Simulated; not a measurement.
The bohrium ion Bh+, 106 electrons, occupied as [Hg] 5f14 6p4 6d4 7s2 7d2 (not the ground configuration).

Calculated with a radial shooting solver on a logarithmic mesh with Libxc functionals: Dirac Kohn-Sham, PBEsol, spin-unpolarised, spherical densities, finite nucleus; open shells are shared between the two j in proportion to 2j + 1; Fermi nuclear charge, rms radius 5.97 fm (estimated from 0.836 A^(1/3) + 0.57 fm).

Energy parts (hartree):
| part | energy |
|---|---|
| total | -41778.3544 |
| kinetic | 56832.9963 |
| electron-nucleus | -113017.1247 |
| Hartree | 15035.5904 |
| exchange-correlation | -629.8164 |

Orbitals (lengths in bohr, moments of r in powers of bohr):
| orbital | occ. | eigenvalue (hartree) | <r^2> | <1/r> | <r> | small-component weight |
|---|---|---|---|---|---|---|
| 1s1/2 | 2 | -6218.911 | 0.0001653 | 166.1 | 0.01070 | 1.83e-01 |
| 2s1/2 | 2 | -1236.697 | 0.002368 | 43.77 | 0.04395 | 4.47e-02 |
| 2p1/2 | 2 | -1202.262 | 0.001555 | 44.10 | 0.03455 | 4.52e-02 |
| 2p3/2 | 4 | -894.0710 | 0.002705 | 27.22 | 0.04706 | 3.52e-02 |
| 3s1/2 | 2 | -327.5242 | 0.01552 | 15.53 | 0.1157 | 1.56e-02 |
| 3p1/2 | 2 | -310.9454 | 0.01364 | 15.52 | 0.1074 | 1.57e-02 |
| 3p3/2 | 4 | -237.2235 | 0.01962 | 11.02 | 0.1297 | 1.27e-02 |
| 3d3/2 | 4 | -211.1808 | 0.01443 | 10.92 | 0.1108 | 1.26e-02 |
| 3d5/2 | 6 | -197.8682 | 0.01597 | 10.19 | 0.1171 | 1.20e-02 |
| 4s1/2 | 2 | -91.57745 | 0.07009 | 6.636 | 0.2488 | 6.00e-03 |
| 4p1/2 | 2 | -83.60878 | 0.06838 | 6.548 | 0.2446 | 5.92e-03 |
| 4p3/2 | 4 | -62.99849 | 0.09299 | 5.013 | 0.2860 | 4.78e-03 |
| 4d3/2 | 4 | -50.51855 | 0.08908 | 4.845 | 0.2781 | 4.56e-03 |
| 4d5/2 | 6 | -47.03287 | 0.09627 | 4.584 | 0.2894 | 4.31e-03 |
| 4f5/2 | 6 | -30.60283 | 0.08408 | 4.362 | 0.2696 | 3.97e-03 |
| 4f7/2 | 8 | -29.59796 | 0.08729 | 4.265 | 0.2749 | 3.86e-03 |
| 5s1/2 | 2 | -23.21879 | 0.2768 | 3.050 | 0.4972 | 2.20e-03 |
| 5p1/2 | 2 | -19.76106 | 0.2900 | 2.943 | 0.5078 | 2.09e-03 |
| 5p3/2 | 4 | -14.08374 | 0.3934 | 2.347 | 0.5919 | 1.64e-03 |
| 5d3/2 | 4 | -9.03455 | 0.4560 | 2.136 | 0.6340 | 1.40e-03 |
| 5d5/2 | 6 | -8.21149 | 0.4950 | 2.028 | 0.6607 | 1.31e-03 |
| 6s1/2 | 2 | -4.54599 | 1.217 | 1.321 | 1.045 | 6.03e-04 |
| 6p1/2 | 1.33333 | -3.38380 | 1.423 | 1.209 | 1.128 | 5.16e-04 |
| 5f5/2 | 6 | -2.41282 | 0.7721 | 1.610 | 0.8113 | 8.70e-04 |
| 6p3/2 | 2.66667 | -2.30399 | 2.053 | 0.9626 | 1.355 | 3.61e-04 |
| 5f7/2 | 8 | -2.25977 | 0.8118 | 1.567 | 0.8315 | 8.33e-04 |
| 6d3/2 | 1.6 | -0.97803 | 3.482 | 0.7312 | 1.751 | 2.11e-04 |
| 6d5/2 | 2.4 | -0.88516 | 3.868 | 0.6903 | 1.845 | 1.90e-04 |
| 7s1/2 | 2 | -0.86738 | 6.469 | 0.5348 | 2.410 | 1.21e-04 |
| 7p1/2 | 0 | -0.58878 | 8.792 | 0.4572 | 2.800 | 8.95e-05 |
| 7p3/2 | 0 | -0.43312 | 13.04 | 0.3701 | 3.409 | 6.16e-05 |
| 7d3/2 | 0.8 | -0.19074 | 30.47 | 0.2374 | 5.216 | 2.54e-05 |
| 7d5/2 | 1.2 | -0.18168 | 32.80 | 0.2283 | 5.416 | 2.37e-05 |
| 6f5/2 | 0 | -0.10973 | 35.45 | 0.2248 | 5.501 | 1.73e-05 |
| 6f7/2 | 0 | -0.10839 | 36.41 | 0.2207 | 5.582 | 1.67e-05 |

The highest occupied level is 7d5/2 at -4.944 eV. The configuration is held as typed, so some empty levels lie below it. Summed over all electrons, <r^2> = 123.1 bohr^2, which gives a Langevin (diamagnetic) susceptibility term of -97.5 x 10^-6 cm^3/mol.

Run time: the calculation behind this took 0.28 s on one thread (processor not recorded).
